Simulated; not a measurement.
Total energies of CF₂NOSi (`O=C=N[Si](F)F`) radical.

| atom | x (Å) | y (Å) | z (Å) |
| --- | --- | --- | --- |
| O1 | 0.5367 | -2.6763 | -0.5973 |
| C2 | 0.2556 | -1.5913 | -0.3032 |
| N3 | -0.0740 | -0.4850 | 0.0297 |
| Si4 | 0.1463 | 1.1950 | -0.0147 |
| F5 | 0.3122 | 1.7077 | 1.4751 |
| F6 | -1.1768 | 1.8499 | -0.5896 |

Charge 0, multiplicity 2. The structure was optimised at the PBE0-D4/def2-TZVP level. It is one conformer, not always the lowest. Basis def2-TZVPP, the Gaussian-basis code of the program.

RPA on PBE orbitals: Hartree–Fock energy of these orbitals -655.23634 Eh, correlation -1.72504 Eh (frozen core).

```tsv
functional	energy without D4 (Eh)	D4 term (kJ/mol)
B3LYP	-657.58019	-21.6
ωB97M-V	-657.45668	–
```

**Question.** Give the same for LDA (SPW92), PBE, revPBE, BLYP, r2SCAN, B97M-V, PBE0, r2SCANh, r2SCAN0, HSE06 (plane-wave form), BHLYP, CAM-B3LYP, LC-ωPBE, ωB97X-V, B2PLYP, PBE-QIDH. (Best estimate.)

**Answer.** Computed: 
```json
{"functional": "LDA (SPW92)", "energy without D4 (Eh)": "-653.84385", "D4 term (kJ/mol)": "–"}
{"functional": "PBE", "energy without D4 (Eh)": "-657.04848", "D4 term (kJ/mol)": "-13.3"}
{"functional": "revPBE", "energy without D4 (Eh)": "-657.38439", "D4 term (kJ/mol)": "-41.7"}
{"functional": "BLYP", "energy without D4 (Eh)": "-657.52984", "D4 term (kJ/mol)": "-29.7"}
{"functional": "r2SCAN", "energy without D4 (Eh)": "-657.37888", "D4 term (kJ/mol)": "-3.2"}
{"functional": "B97M-V", "energy without D4 (Eh)": "-657.38609", "D4 term (kJ/mol)": "–"}
{"functional": "PBE0", "energy without D4 (Eh)": "-657.06520", "D4 term (kJ/mol)": "-11.2"}
{"functional": "r2SCANh", "energy without D4 (Eh)": "-657.35342", "D4 term (kJ/mol)": "-3.4"}
{"functional": "r2SCAN0", "energy without D4 (Eh)": "-657.31683", "D4 term (kJ/mol)": "-3.8"}
{"functional": "HSE06 (plane-wave form)", "energy without D4 (Eh)": "-657.04358", "D4 term (kJ/mol)": "-10.4"}
{"functional": "BHLYP", "energy without D4 (Eh)": "-657.40385", "D4 term (kJ/mol)": "-16.3"}
{"functional": "CAM-B3LYP", "energy without D4 (Eh)": "-657.46363", "D4 term (kJ/mol)": "-11.3"}
{"functional": "LC-ωPBE", "energy without D4 (Eh)": "-657.24317", "D4 term (kJ/mol)": "–"}
{"functional": "ωB97X-V", "energy without D4 (Eh)": "-657.38629", "D4 term (kJ/mol)": "–"}
{"functional": "B2PLYP", "energy without D4 (Eh)": "-657.23042", "D4 term (kJ/mol)": "–"}
{"functional": "PBE-QIDH", "energy without D4 (Eh)": "-656.93001", "D4 term (kJ/mol)": "–"}
```

B3LYP takes the VWN-RPA correlation (the form of Gaussian; ORCA's B3LYP/G). HSE06 is the plane-wave form, built on full-range PBE exchange. The double hybrids freeze the cores in their second-order part.

LC-ωPBE has ω = 0.4 bohr⁻¹.

Wall times of runs on this molecule (6 atoms): LC-wPBE/def2-TZVPP single point, 2.5 s; PBE0-D4/def2-TZVPP single point, 3.1 s; B97M-V/def2-TZVPP single point, 7 s; wB97M-V/def2-TZVPP single point, 10 s; PBE0-D4/def2-TZVP relaxation, 33 s; PBE0-D4/def2-TZVP vibrational analysis, 76 s. They ran on 4 threads of Arm Neoverse V2. The hosts were shared, so the times are rough. The program was a development build.
